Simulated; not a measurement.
Values are calculated unless marked as measured or tabulated.
All-electron atom: Pa2+ in [Rn] 5f2 6d1. Code: a radial shooting solver on a logarithmic mesh with Libxc functionals. Model: Dirac Kohn-Sham, PBEsol, spin-unpolarised, spherical densities, point nucleus; open shells are shared between the two j in proportion to 2j + 1; speed of light set to 1370.36 atomic units (10 times the physical value, a model run).

Normalised radial functions P(r) = r R(r) (large component), r in bohr:

r            6s1/2    6p1/2    5f7/2
0.000745    0.0220   0.0004   0.0000
0.0008743   0.0255   0.0006   0.0000
0.001018    0.0293   0.0008   0.0000
0.001185    0.0335   0.0010   0.0000
0.001379    0.0383   0.0014   0.0000
0.001606    0.0437   0.0019   0.0000
0.001885    0.0499   0.0025   0.0000
0.002194    0.0563   0.0034   0.0000
0.002554    0.0633   0.0045   0.0000
0.002973    0.0707   0.0060   0.0000
0.003461    0.0783   0.0079   0.0000
0.004062    0.0864   0.0105   0.0000
0.004729    0.0938   0.0138   0.0000
0.005505    0.1004   0.0180   0.0000
0.006409    0.1058   0.0234   0.0000
0.007521    0.1091   0.0305   0.0000
0.008755    0.1091   0.0390   0.0001
0.01019     0.1051   0.0493   0.0001
0.01187     0.0959   0.0616   0.0002
0.01381     0.0804   0.0759   0.0003
0.01621     0.0564   0.0928   0.0006
0.01887     0.0259   0.1099   0.0010
0.02197    -0.0115   0.1269   0.0017
0.02558    -0.0539   0.1420   0.0029
0.02978    -0.0979   0.1524   0.0048
0.03494    -0.1398   0.1547   0.0082
0.04068    -0.1680   0.1446   0.0134
0.04736    -0.1763   0.1191   0.0215
0.05513    -0.1573   0.0759   0.0339
0.06418    -0.1065   0.0156   0.0521
0.07531    -0.0211  -0.0607   0.0796
0.08768     0.0786  -0.1343   0.1157
0.1021      0.1747  -0.1925   0.1627
0.1188      0.2384  -0.2167   0.2203
0.1383      0.2414  -0.1906   0.2859
0.1623      0.1616  -0.1025   0.3565
0.189       0.0157   0.0267   0.4144
0.22       -0.1594   0.1682   0.4494
0.2561     -0.3017   0.2759   0.4465
0.2982     -0.3470   0.3037   0.3924
0.3499     -0.2496   0.2186   0.2725
0.4073     -0.0338   0.0399   0.1015
0.4742      0.2316  -0.1830  -0.1118
0.5521      0.4438  -0.3738  -0.3442
0.6427      0.5081  -0.4568  -0.5667
0.7542      0.3664  -0.3786  -0.7576
0.878       0.0619  -0.1540  -0.8739
1.022      -0.3167   0.1594  -0.9167
1.19       -0.6575   0.4781  -0.8904
1.396      -0.8796   0.7341  -0.8047
1.626      -0.9238   0.8517  -0.6878
1.893      -0.8246   0.8381  -0.5548
2.203      -0.6384   0.7207  -0.4218
2.565      -0.4307   0.5469  -0.3010
3.01       -0.2443   0.3573  -0.1957
3.504      -0.1221   0.2087  -0.1201
4.079      -0.0517   0.1059  -0.0675
4.749      -0.0183   0.0461  -0.0343
5.529      -0.0052   0.0167  -0.0154
6.488      -0.0011   0.0046  -0.0057
7.553      -0.0002   0.0011  -0.0018
8.793      0.0000   0.0002  -0.0005

6s1/2: eigenvalue -46.847 eV, 5 radial nodes at r = 0.0210, 0.0779, 0.192, 0.415, 0.901 bohr, <r> = 1.71 bohr, 90 % of the charge inside 2.43 bohr. 6p1/2: eigenvalue -33.519 eV, 4 radial nodes at r = 0.0664, 0.184, 0.419, 0.949 bohr, <r> = 1.92 bohr, 90 % of the charge inside 2.75 bohr. 5f7/2: eigenvalue -20.293 eV, 1 radial node at r = 0.439 bohr, <r> = 1.36 bohr, 90 % of the charge inside 2.17 bohr.

Run time: the run behind this took 0.24 s of wall time on one thread (processor not recorded).
